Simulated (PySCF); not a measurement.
Ground-state electric properties of a mixed set of molecules.

All values: B3LYP/def2-SVPD (PySCF) at GFN2-xTB geometries, gas phase, one conformer each. Core orbitals are frozen in the response; Δα² is half the sum of the squared differences of the principal polarisabilities.

(1) Rank by HOMO energy, highest first.
A. `COCC1=CCOC1`
B. `C=C[C@@H](C)OC(C)=O`
C. `C=C(C)[Si@H](N)O[SiH3]`
D. `COCOC(=S)O[SiH3]`

(2) Rank by HOMO–LUMO gap, highest first.
A. `COCOC(=S)O[SiH3]`
B. `C=C[C@@H](C)OC(C)=O`
C. `C1COCC=1COC`
D. `CO[SiH2]/C=C\[SiH2]N`
E. `C=C(C)[Si@H](N)O[SiH3]`

## Answers

(1) D (-6.39 eV), A (-6.66 eV), C (-7.22 eV), B (-7.67 eV).

(2) B (7.31 eV), E (6.89 eV), C (6.43 eV), D (5.82 eV), A (5.21 eV).

All values together:

| SMILES | formula | μ (D) | HOMO (eV) | LUMO (eV) | α (Å³) | Δα (Å³) | electrons | α per electron (Å³) |
| --- | --- | --- | --- | --- | --- | --- | --- | --- |
| C=C[C@@H](C)OC(C)=O | C6H10O2 | 2.00 | -7.67 | -0.36 | 12.03 | 3.63 | 62 | 0.194 |
| C=C(C)[Si@H](N)O[SiH3] | C3H11NOSi2 | 1.37 | -7.22 | -0.33 | 14.52 | 3.51 | 72 | 0.202 |
| COCC1=CCOC1 | C6H10O2 | 2.20 | -6.66 | -0.22 | 11.70 | 3.42 | 62 | 0.189 |
| CO[SiH2]/C=C\[SiH2]N | C3H11NOSi2 | 1.35 | -7.14 | -1.32 | 14.93 | 4.81 | 72 | 0.207 |
| COCOC(=S)O[SiH3] | C3H8O3SSi | 3.79 | -6.39 | -1.18 | 14.62 | 5.02 | 80 | 0.183 |

Conformers: `[CH2:1]=[CH:2][C@@H:3]([CH3:4])[O:5][C:6]([CH3:7])=[O:8]` with C1–C2–C3–C4 112°, C2–C3–O5–C6 151°, C3–O5–C6–C7 -179°; `[CH2:1]=[C:2]([CH3:3])[Si@H:4]([NH2:5])[O:6][SiH3:7]` with C1–C2–Si4–N5 129°, C2–Si4–N5–H -165° and 57°, C2–Si4–O6–Si7 42°; `[CH3:1][O:2][CH2:3][C:4]1=[CH:5][CH2:6][O:7][CH2:8]1` with C1–O2–C3–C4 68°, O2–C3–C4–C5 -121°; `[CH3:1][O:2][SiH2:3]/[CH:4]=[CH:5]\[SiH2:6][NH2:7]` with C1–O2–Si3–C4 -57°, O2–Si3–C4–C5 -43°, C4–C5–Si6–N7 -177°, C5–Si6–N7–H 49° and -175°; `[CH3:1][O:2][CH2:3][O:4][C:5](=[S:6])[O:7][SiH3:8]` with C1–O2–C3–O4 -72°, O2–C3–O4–C5 -179°, C3–O4–C5–S6 -1°, O4–C5–O7–Si8 -2°.

Timing: 5 timed runs behind this (TDDFT B3LYP/def2-SVPD; inputs of 16 to 18 atoms) took 52 s to 2.8 min of wall time each (median 53 s), on one thread of various Arm Neoverse and Intel Xeon processors (where recorded). Some hosts were shared, so the times are rough.
